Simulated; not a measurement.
Species: Cl15+. Configuration: 1s1.5 2p0.5 (fractional occupations, a model configuration). Method: non-relativistic Kohn-Sham, LDA (Slater exchange, Perdew-Wang correlation), spin-polarised, spherical densities, point nucleus; open shells are filled with parallel spins first; computed with a radial shooting solver on a logarithmic mesh with Libxc functionals.

Radial electron density D(r) = 4 pi r^2 rho(r):

```
   r/bohr * D(r) (the largest magnitude, 13.7, reaches the edge; | marks zero)
 0.003585 |*
 0.003914 | *
 0.004309 | *
 0.004743 | *
 0.005221 |  *
 0.005701 |  *
 0.006275 |   *
 0.006908 |   *
 0.007604 |    *
  0.00837 |     *
  0.00914 |      *
  0.01006 |       *
  0.01107 |         *
  0.01219 |          *
  0.01331 |            *
  0.01465 |              *
  0.01613 |                *
  0.01775 |                   *
  0.01954 |                      *
  0.02134 |                        *
  0.02349 |                            *
  0.02586 |                               *
  0.02846 |                                   *
  0.03108 |                                      *
  0.03421 |                                         *
  0.03766 |                                             *
  0.04146 |                                                *
  0.04563 |                                                  *
  0.04983 |                                                    *
  0.05485 |                                                      *
  0.06038 |                                                      *
  0.06646 |                                                     *
  0.07258 |                                                    *
  0.07989 |                                                  *
  0.08794 |                                              *
   0.0968 |                                          *
   0.1066 |                                     *
   0.1164 |                                 *
   0.1281 |                           *
    0.141 |                       *
   0.1552 |                  *
   0.1695 |               *
   0.1865 |            *
   0.2053 |          *
    0.226 |        *
   0.2488 |       *
   0.2717 |      *
   0.2991 |     *
   0.3292 |     *
   0.3624 |    *
   0.3957 |   *
   0.4356 |  *
   0.4794 | *
   0.5278 | *
   0.5809 |*
   0.6344 |*
   0.6983 *
   0.7686 *
   0.8461 *
   0.9239 *
    1.017 *
    1.119 *
```

D(r) has 1 maximum, at r = 0.0604 bohr.

Timing: the run behind this took 0.06 s (wall time) on one thread of Arm Neoverse N1. The host was shared with other jobs.
